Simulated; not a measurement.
Reactions of CH6FGeNSi, SMILES `N=C[SiH2][GeH2][F]`.

Isolated molecules relaxed with PBE0-D4/def2-TZVP; ΔE leaves out vibrations. CBS: MP2 limit from def2 TZ/QZ plus the TZ coupled-cluster correction, frozen cores. This one scheme is used for every species. For Br, Ge, Se outer-core shells are correlated without core-valence functions, which leaves a few kJ/mol of doubt a bond. Scalar relativity is left out up to krypton. Each species was taken in one conformer, which may not be the lowest.

Q: Order these by ΔE at CCSD(T)/CBS, lowest first. (Estimate.)
A. `N=C[SiH2][GeH2][F]` + HCl → `[F][GeH2][SiH2]Cl` + `C=N`
B. `N=C[SiH2][GeH2][F]` → `N[Si@H]1[GeH2][C@@H]1F`
C. `N=C[SiH2][GeH2][F]` + HBr → `[F][GeH2][Br]` + `N=C[SiH3]`
D. `N=C[SiH2][GeH2][F]` + `C[SiH](N)Cl` → `C[SiH2]C=N` + `N[SiH](Cl)[GeH2][F]`
E. `N=C[SiH2][GeH2][F]` → `N[Si]1(F)[CH2][GeH2]1`
F. `N=C[SiH2][GeH2][F]` → `F[SiH]1C[NH][GeH2]1`
G. `N=C[SiH2][GeH2][F]` + H₂Se → `N=C[SiH2][SeH]` + `[F][GeH3]`
H. `N=C[SiH2][GeH2][F]` + CH₃OH → `N=C[SiH2]O` + `[CH3][GeH2][F]`

A: H (-44.8 kcal/mol), E (-42.6 kcal/mol), F (-27.4 kcal/mol), A (-23.5 kcal/mol), C (-16.5 kcal/mol), G (-12.6 kcal/mol), D (+3.4 kcal/mol), B (+21.3 kcal/mol).

Largest T1 diagnostic: 0.013, for `N=C[SiH2][GeH2][F]`.

Wall times of runs on species here: PBE0-D4/def2-TZVP vibrational analysis (15 runs), 1.5 s to 3.7 min each. They ran on 2 to 4 threads of various AMD EPYC, Arm Neoverse and Intel Xeon processors (where recorded), plus one NVIDIA H100 GPU for one of the runs. Some shared hosts and GPUs; development build.
